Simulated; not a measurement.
`O=C([SiH3])O[SiH2]F` + H₂ → `O=C([SiH3])O[SiH3]` + H–F  (hydrogenolysis of the Si–F bond)

Program: an electronic-structure code. Geometries: PBE0-D4/def2-TZVP. ΔE: electronic, gas phase. CBS: MP2 limit from def2 TZ/QZ plus the TZ coupled-cluster correction, frozen cores. This one scheme is used for every species. Each species was taken in one conformer, which may not be the lowest.

`O=C([SiH3])O[SiH2]F`:

Cartesian coordinates in Å:
```
O -0.798 1.098 0.797
C -0.537 0.148 0.100
Si -1.825 -0.992 -0.759
O 0.738 -0.199 -0.136
Si 1.891 0.785 0.607
F 3.262 0.128 0.142
H -1.579 -0.941 -2.220
H -3.173 -0.488 -0.420
H -1.621 -2.371 -0.255
H 1.806 0.676 2.073
H 1.836 2.156 0.070
```

H₂:

```xyz
2

H    -0.220   -0.241    0.180
H     0.220    0.241   -0.180
```

`O=C([SiH3])O[SiH3]`:

```xyz
11

O    -0.589   -0.117    1.426
C     0.116    0.171    0.491
Si    1.692    1.251    0.690
O    -0.157   -0.247   -0.753
Si   -1.546   -1.206   -0.960
H     1.254    2.544    1.268
H     2.580    0.539    1.639
H     2.369    1.457   -0.612
H    -2.759   -0.450   -0.579
H    -1.538   -1.478   -2.415
H    -1.424   -2.465   -0.194
```

H–F:

```xyz
2

F    -0.439    0.023    0.137
H     0.439   -0.023   -0.137
```

| species | CCSD(T)/CBS(def2) energy (Eh) |
| --- | --- |
| `O=C([SiH3])O[SiH2]F` | -869.45545 |
| H₂ | -1.17544 |
| `O=C([SiH3])O[SiH3]` | -770.18754 |
| H–F | -100.39570 |

(1) Work out ΔE.

Largest T1 diagnostic among the species: 0.016.

## Answers

(1) ΔE = (-770.18754) + (-100.39570) − (-869.45545) − (-1.17544) = 0.04765 Eh = +125.1 kJ/mol.

Wall-clock times of runs on species here (2 to 11 atoms): PBE0-D4/def2-TZVP vibrational analysis (2 runs), 0.15 to 1.2 s each on 2 threads; PBE0-D4/def2-TZVP relaxation (4 runs), 0.15 to 40 s each on 2 to 4 threads. They ran on AMD EPYC 7B13 or Arm Neoverse V1 (where recorded). Some hosts were shared, so the times are rough. The program was a development build.
